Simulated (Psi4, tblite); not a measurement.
Intermolecular potential of C4H12Si ··· H2O (SMILES C[Si](C)(C)C and O). Monomers: optimised at B3LYP-D3(BJ) (def2-SVP and def2-TZVP), held rigid. Orientation: a higher rigid-body minimum at GFN2-xTB. Only R, the distance of the centres of mass, is varied, so the lowest point isn't the relaxed dimer.

Geometry at R = 3.98 Å (first 17 atoms: monomer A):
```
20

C     -0.3926    -1.2005    -1.4051
Si     0.0000     0.0000     0.0000
C      0.0012     1.7685    -0.6647
C     -1.3089    -0.1636     1.3525
C      1.7004    -0.4044     0.7173
H     -1.3821    -0.9901    -1.8439
H     -0.3991    -2.2436    -1.0476
H      0.3549    -1.1270    -2.2123
H      0.2314     2.4939     0.1332
H     -0.9815     2.0357    -1.0876
H      0.7542     1.8945    -1.4602
H     -2.3139     0.0721     0.9648
H     -1.3374    -1.1889     1.7572
H     -1.1032     0.5224     2.1909
H      1.7310    -1.4328     1.1140
H      2.4875    -0.3173    -0.0501
H      1.9582     0.2811     1.5416
O      2.9452    -0.0250    -2.7580
H      2.9502    -0.9625    -2.5389
H      2.1719     0.3351    -2.3119
```

- GFN2-xTB (tblite)
- B3LYP-D3(BJ)/def2-TZVP, counterpoise-corrected (Psi4)
- SAPT0/jun-cc-pVDZ, frozen core (Psi4)

Interaction energies in kcal/mol:

| R / Å | GFN2-xTB | B3LYP-D3(BJ)/def2-TZVP |
|---|---|---|
| 3.62 | -1.06 | 0.52 |
| 3.78 | -1.55 | -0.31 |
| 3.98 | -1.70 | -0.79 |
| 4.16 | -1.61 | -0.90 |
| 4.41 | -1.34 | -0.82 |
| 4.68 | -1.03 | -0.63 |
| 4.97 | -0.75 | -0.43 |
| 5.46 | -0.43 | -0.18 |
| 6.20 | -0.20 | -0.03 |
| 7.19 | -0.09 | 0.01 |
| 8.50 | -0.04 | 0.01 |

Question: What does SAPT0/jun-cc-pVDZ give at the same points?

Answer: 3.62: 2.48; 3.78: 1.41; 3.98: 0.65; 4.16: 0.28; 4.41: 0.06; 4.68: 0.00; 4.97: 0.01; 5.46: 0.04; 6.20: 0.06; 7.19: 0.05; 8.50: 0.03 (kcal/mol).
